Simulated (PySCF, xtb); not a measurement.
In(Cl)(OH)(OMe) (CH₄ClInO₂), SMILES C[O][In]([OH])[Cl].

xtb with GFN2-xTB at its own geometry gives an orbital gap of 2.55 eV and a dipole moment of 0.96 D.

Geometry optimised at PBE0-D3(BJ)/def2-SVP. The structure was generated by enumeration; whether it is a known compound was not checked. The def2 effective core potentials stand for the cores of In; spin–orbit coupling is left out. One conformer was computed; it need not be the lowest.

Question: What does PySCF with PBE/def2-TZVP give? (Estimate from the structure and the level; the computed values follow.)

Answer: gap 3.24 eV (levels -6.49 and -3.25 eV), dipole 1.42 D.
